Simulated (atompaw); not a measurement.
Building the PAW (atompaw) potential for cadmium (PBEsol, scalar-relativistic).

- Element: cadmium (Cd)
- Generator: atompaw 4.2.0.5
- Type: PAW
- Functional: PBEsol
- Relativity: scalar-relativistic
- Frozen core: [Ar] 3d10
- Valence charge: 20
- Reference configuration: 4s2 4p6 4d10 5s2 5p0
- Partial waves: 4s (bound): rc 1.65 bohr; 5s (bound): rc 1.20 bohr; 4p (bound): rc 1.35 bohr; 5p (bound, empty): rc 1.65 bohr; 4d (bound): rc 1.65 bohr; 4d channel at 0.7 Ry: rc 1.65 bohr
- Local potential: ultrasoft scheme with l = 3 at 0 Ry, radius 1.25 bohr
- Core correction: smooth core density matched at 1.50 bohr
- Augmentation charge: sinc compensation charge, radius 1.25 bohr; PAW radius 1.65 bohr; waves and projectors: modrrkj vanderbiltortho

(1) Does this generation succeed?

Results:

(1) No. atompaw 4.2.0.5 stopped with "atompaw: The overlap operator has at least one negative eigenvalue!": the overlap operator built from these waves and projectors is not positive definite.

The atompaw run behind this lasted 2.7 s of wall time on one thread (processor not recorded).
